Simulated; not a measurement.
Th LIV, configuration [Kr] 4d1. All-electron calculation, non-relativistic Kohn-Sham, PBE, spin-polarised, spherical densities, point nucleus; open shells are filled with parallel spins first (spin-orbit coupling, left out, can overturn this in heavy ions); relativity is left out, which matters for an element this heavy. Program: a radial shooting solver on a logarithmic mesh with Libxc functionals.

Normalised radial functions P(r) = r R(r), r in bohr:

```
   r/bohr * 4s up, o 4s down (the largest magnitude, 2.02, reaches the edge; | marks zero, & curves that meet)
 0.001351                             |  &
 0.001745                             |  &
 0.002254                             |   &
 0.002911                             |    &
 0.003761                             |     &
 0.004858                             |      &
 0.006225                             |      &
 0.008042                             |       &
  0.01039                             |      &
  0.01342                             |     &
  0.01733                             |  &
  0.02239                            &|
  0.02892                       &     |
  0.03706                   &         |
  0.04788                 &           |
  0.06185                    &        |
  0.07989                             &
   0.1032                             |           &
   0.1333                             |                 &
   0.1708                             |          &
   0.2207                     &       |
    0.285    &                        |
   0.3682  &                          |
   0.4756             &               |
   0.6144                        &    |
   0.7873                            &|
    1.017                             &
    1.314                             &
    1.697                             &
```

4s up: eigenvalue -3327.6 eV, 3 radial nodes at r = 0.0213, 0.0795, 0.200 bohr, <r> = 0.335 bohr, 90 % of the charge inside 0.471 bohr. 4s down: eigenvalue -3323.5 eV, 3 radial nodes at r = 0.0213, 0.0795, 0.200 bohr, <r> = 0.335 bohr, 90 % of the charge inside 0.471 bohr.

Timing: the run behind this needed 0.13 s on one thread (processor not recorded).
